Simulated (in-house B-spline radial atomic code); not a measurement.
# Excitations of Lv⁴⁺ by several methods

Full response, energies in eV; labels give the largest channel, * marks a mixed state, a dash one above the method's threshold, and an imaginary frequency an unstable closed-shell reference. Computed with an all-electron radial atomic-structure program (B-spline basis): linear response of the closed shell [Rn] 5f14 6d10 7s2 with each method's own kernel (bare exchange for TDHF, static screening on G0W0 levels for BSE, the adiabatic kernel for functionals); scalar-relativistic (spin-free one-electron X2C), finite nucleus, no spin-orbit coupling, no double excitations, S, P, D and F terms only; shells from n = 5 respond. Only terms of natural parity with L up to 3 were computed.

The configuration is carried over from the isoelectronic series.

Spin-orbit coupling is strong here, so these LS terms don't match observed levels.

| method | 7s → 7p 3P | 7s → 7p 1P | 6d → 7p 3P | α (bohr³) |
| --- | --- | --- | --- | --- |
| TDHF | 17.630 | 20.753 | 26.414 | 7.558 |
| BSE on G0W0@HF | 19.028 | 21.707 | 26.810 | 7.073 |
| LDA VWN5 | 19.062 | 21.075 | 25.758 | 7.216 |
| PBE | ? | ? | ? | ? |
| PBE0 | 18.738 | 21.087 | 26.072 | 7.306 |
| B3LYP (VWN-RPA) | 18.664 | 20.921 | 25.692 | 7.296 |
| CAM-B3LYP | 18.484 | 20.744 | 25.510 | 7.331 |
| LC-wPBE | 18.420 | 20.728 | 25.545 | 7.37 |
| wB97X | 19.062 | 20.839 | 26.034 | 7.372 |
| HSE06 | 18.723 | 21.043 | 26.023 | 7.311 |
| BHandHLYP | 18.399 | 20.891 | 25.995 | 7.365 |
| BLYP | 18.699 | 20.858 | 25.346 | 7.27 |
| PBEsol | 18.926 | 21.120 | 25.797 | 7.248 |
| BP86 | 18.956 | 21.117 | 25.828 | 7.263 |
| LDA exchange-only | 18.423 | 20.804 | 25.120 | 7.31 |
| B97-1 | 19.185 | 21.099 | 26.103 | 7.291 |
| RPBE | 18.844 | 21.038 | 25.709 | 7.275 |
| OLYP | ? | ? | ? | ? |

Question: What does PBE give?

Answer: 7s → 7p 3P: 18.872; 7s → 7p 1P: 21.040; 6d → 7p 3P: 25.707; α: 7.262 (eV, bohr³).

Question: What does OLYP give?

Answer: 7s → 7p 3P: 18.804; 7s → 7p 1P: 21.140; 6d → 7p 3P: 25.884; α: 7.206 (eV, bohr³).

Cost: 18 timed runs behind this needed 1.6 to 3.4 s of wall time each (median 2.4 s), on one thread of Intel Xeon 6975P-C (Granite Rapids). The hosts were shared with other jobs, which can slow a run.
